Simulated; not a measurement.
Harmonic frequencies (cm⁻¹) at PBE0-D4/def2-TZVP from the program: 36, 54, 111, 204, 263, 394, 520, 565, 573, 592, 697, 773, 935, 969, 1052, 1220, 1222, 1253, 1408, 1439, 1445, 1449, 1490, 1499, 1921, 3030, 3034, 3045, 3063, 3094, 3108, 3119, 3145.

Each molecule was computed in one conformer, which needn't be the lowest.

(1) Which molecule is it?
A. `C[CH](C)[GaH2]`
B. `O=C=[N][Ga]([N]=C=O)[N]=C=O`
C. `CC[O][Ga]([F])[Cl]`
D. `C[CH2][GaH][CH3]`

## Answers

(1) D.

Wall-clock times of runs on species here: PBE0-D4/def2-TZVP vibrational analysis (4 runs), 2 to 3.5 min each. They ran on 2 to 4 threads of AMD EPYC 7R13 or Arm Neoverse V2 (where recorded), plus one NVIDIA H100 GPU for 2 of the runs. Some shared hosts and GPUs; development build.
